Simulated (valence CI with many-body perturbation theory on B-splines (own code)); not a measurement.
Energy levels of Sg100+

Calculated by relativistic CI+MBPT: four valence electrons over a frozen Dirac-Fock core [He], radial functions for each j: 11 s, 11 p, 9 d, 7 f, 5 g, 2 h, 1 i, with the one-electron correlation potential Σ1 (screened to all orders), the two-electron term Σ2, the three-electron term Σ3, Breit, model QED; selected single and double excitations, second order for the rest (own B-spline code, finite nucleus).

No measured spectrum was set against this ion. As an estimate, large intervals hold to a few tenths of a per cent, small ones and those within an open d or f shell to about a per cent. Among the levels kept, up to 270 cm⁻¹ of a level comes from second order outside the variational space, and about a tenth of that is noise between levels of different J, which matters for small intervals.

Levels 1 to 45 of 61, with energies above the lowest level, (2s^2 2p1/2^2) J=0. "Leading %" is the weight of the configuration and term that name the level; weights of strongly mixed levels are sums over their largest components and can fall short. In the jj column 3d3/2^4 stands for four electrons in 3d with j = 3/2.

| No. | Configuration | Term | J | E (eV) | Leading % | Leading jj | g |
| --- | --- | --- | --- | --- | --- | --- | --- |
| 1 | 2s2 2p2 | 3P | 0 | 0 | 67 | 2s^2 2p1/2^2 (100 %) |  |
| 2 | 2s2 2p2 | 3P | 1 | 8271 | 100 | 2s^2 2p1/2 2p3/2 (100 %) | 1.435 |
| 3 | 2s2 2p2 | 1D | 2 | 8282 | 66 | 2s^2 2p1/2 2p3/2 (100 %) | 1.080 |
| 4 | 2s 2p3 | 3P° | 2 | 8816 | 50 | 2s 2p1/2^2 2p3/2 (100 %) | 1.421 |
| 5 | 2s 2p3 | 1P° | 1 | 8967 | 33 | 2s 2p1/2^2 2p3/2 (100 %) | 1.094 |
| 6 | 2s2 2p2 | 3P | 2 | 16649 | 66 | 2s^2 2p3/2^2 (99 %) | 1.254 |
| 7 | 2s2 2p2 | 1S | 0 | 16759 | 67 | 2s^2 2p3/2^2 (99 %) |  |
| 8 | 2s 2p3 | 5S° | 2 | 17062 | 51 | 2s 2p1/2 2p3/2^2 (100 %) | 1.509 |
| 9 | 2s 2p3 | 3D° | 3 | 17102 | 100 | 2s 2p1/2 2p3/2^2 (100 %) | 1.242 |
| 10 | 2s 2p3 | 3P° | 0 | 17241 | 100 | 2s 2p1/2 2p3/2^2 (100 %) |  |
| 11 | 2s 2p3 | 1D° | 2 | 17275 | 74 | 2s 2p1/2 2p3/2^2 (100 %) | 0.996 |
| 12 | 2s 2p3 | 3S° | 1 | 17276 | 54 | 2s 2p1/2 2p3/2^2 (100 %) | 1.274 |
| 13 | 2s 2p3 | 3P° | 1 | 17283 | 65 | 2s 2p1/2 2p3/2^2 (100 %) | 1.218 |
| 14 | 2p4 | 3P | 2 | 17853 | 66 | 2p1/2^2 2p3/2^2 (99 %) | 1.258 |
| 15 | 2p4 | 1S | 0 | 17964 | 66 | 2p1/2^2 2p3/2^2 (99 %) |  |
| 16 | 2s 2p3 | 3P° | 2 | 25551 | 50 | 2s 2p3/2^3 (100 %) | 1.406 |
| 17 | 2s 2p3 | 1P° | 1 | 25702 | 34 | 2s 2p3/2^3 (100 %) | 1.104 |
| 18 | 2s2 2p 3s | 3P° | 0 | 25941 | 100 | 2s^2 2p1/2 3s (100 %) |  |
| 19 | 2s2 2p 3s | 3P° | 1 | 25943 | 67 | 2s^2 2p1/2 3s (100 %) | 1.249 |
| 20 | 2s2 2p 3p | 3D | 1 | 26088 | 74 | 2s^2 2p1/2 3p1/2 (100 %) | 0.581 |
| 21 | 2p4 | 3P | 1 | 26189 | 100 | 2p1/2 2p3/2^3 (100 %) | 1.435 |
| 22 | 2s2 2p 3p | 3P | 0 | 26193 | 66 | 2s^2 2p1/2 3p1/2 (99 %) |  |
| 23 | 2p4 | 1D | 2 | 26201 | 67 | 2p1/2 2p3/2^3 (100 %) | 1.077 |
| 24 | 2s 2p2 3s | 5P | 1 | 26458 | 38 | 2s 2p1/2^2 3s (100 %) | 1.928 |
| 25 | 2s 2p2 3s | 3P | 0 | 26535 | 66 | 2s 2p1/2^2 3s (99 %) |  |
| 26 | 2s 2p2 3p | 3P° | 1 | 26624 | 33 | 2s 2p1/2^2 3p1/2 (100 %) | 1.260 |
| 27 | 2s 2p2 3p | 3P° | 0 | 26631 | 55 | 2s 2p1/2^2 3p1/2 (100 %) |  |
| 28 | 2s2 2p 3p | 3D | 2 | 28576 | 50 | 2s^2 2p1/2 3p3/2 (100 %) | 1.111 |
| 29 | 2s2 2p 3p | 3P | 1 | 28579 | 50 | 2s^2 2p1/2 3p3/2 (100 %) | 1.488 |
| 30 | 2s2 2p 3d | 3F° | 2 | 28677 | 75 | 2s^2 2p1/2 3d3/2 (100 %) | 0.710 |
| 31 | 2s2 2p 3d | 3D° | 1 | 28705 | 50 | 2s^2 2p1/2 3d3/2 (100 %) | 0.821 |
| 32 | 2s 2p2 3p | 3P° | 2 | 29094 | 38 | 2s 2p1/2^2 3p3/2 (98 %) | 1.448 |
| 33 | 2s 2p2 3p | 3D° | 1 | 29109 | 28 | 2s 2p1/2^2 3p3/2 (100 %) | 1.148 |
| 34 | 2s 2p2 3d | 3D | 1 | 29199 | 49 | 2s 2p1/2^2 3d3/2 (100 %) | 0.480 |
| 35 | 2s 2p2 3d | 3D | 2 | 29202 | 30 | 2s 2p1/2^2 3d3/2 (100 %) | 1.054 |
| 36 | 2s2 2p 3d | 3F° | 3 | 29222 | 45 | 2s^2 2p1/2 3d5/2 (100 %) | 1.065 |
| 37 | 2s2 2p 3d | 3P° | 2 | 29223 | 47 | 2s^2 2p1/2 3d5/2 (98 %) | 1.276 |
| 38 | 2s 2p2 3d | 3D | 3 | 29729 | 40 | 2s 2p1/2^2 3d5/2 (100 %) | 1.292 |
| 39 | 2s 2p2 3d | 3D | 2 | 29752 | 27 | 2s 2p1/2^2 3d5/2 (100 %) | 1.043 |
| 40 | 2s2 2p 3s | 3P° | 2 | 34360 | 99 | 2s^2 2p3/2 3s (99 %) | 1.430 |
| 41 | 2s2 2p 3s | 1P° | 1 | 34376 | 66 | 2s^2 2p3/2 3s (99 %) | 1.081 |
| 42 | 2s2 2p 3p | 3D | 2 | 34546 | 48 | 2s^2 2p3/2 3p1/2 (98 %) | 1.099 |
| 43 | 2s2 2p 3p | 3P | 1 | 34548 | 49 | 2s^2 2p3/2 3p1/2 (97 %) | 1.413 |
| 44 | 2p4 | 3P | 0 | 34652 | 66 | 2p3/2^4 (100 %) |  |
| 45 | 2s2 2p 4s | 3P° | 0 | 34697 | 100 | 2s^2 2p1/2 4s (100 %) |  |

The ionisation energy to 2s2 2p 2P°_1/2 of the next ion comes out as 44926 eV (NIST: 44900 ± 500 eV (theoretical)). All 61 levels together are meant to be complete up to 35048 eV.

Time and hardware: the run behind this took 2.6 min of wall time on one thread of Arm Neoverse V2. The host was shared, so the time is rough.
